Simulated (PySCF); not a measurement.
## AcS: from constants to spectrum

TPSSh constants of AcS, doublet, about 0.1 electrons in the 5f shell (Mulliken) (basis Ac ANO-RCC-VDZP, S ANO-RCC-VDZP; spin-free X2C with a Gaussian nucleus; PySCF 2.14; masses 227.0277 and 31.9721 u):

* ωe: 411.2 cm⁻¹
* ωexe: 0.805 cm⁻¹
* Be: 0.096344 cm⁻¹
* αe: 0.000267 cm⁻¹
* D (centrifugal): 2.12e-08 cm⁻¹
* De to Ac (6d1 7s2) + S: 5.38 eV

Give the vibrational terms G(v) and spacings up to v = 6.

G(v) = ωe(v+½) − ωexe(v+½)².

| v | G(v) (cm⁻¹) | G(v) − G(v−1) | Bv (cm⁻¹) |
| --- | --- | --- | --- |
| 0 | 205.4 |  | 0.09621 |
| 1 | 615.0 | 409.6 | 0.09594 |
| 2 | 1023.0 | 408.0 | 0.09568 |
| 3 | 1429.3 | 406.4 | 0.09541 |
| 4 | 1834.1 | 404.8 | 0.09514 |
| 5 | 2237.2 | 403.1 | 0.09488 |
| 6 | 2638.8 | 401.5 | 0.09461 |

How well does the Morse estimate ωe²/(4ωexe) reproduce De, and what is D0?

It gives 6.51 eV, 121 % of the computed De. D0 = De − G(0) = 5.38 − 0.03 = 5.35 eV.

Spin–orbit coupling is left out, which matters for elements this heavy, above all for dissociation energies. With d or f electrons several states lie close, and the lowest PBE0 determinant need not be the measured ground state.
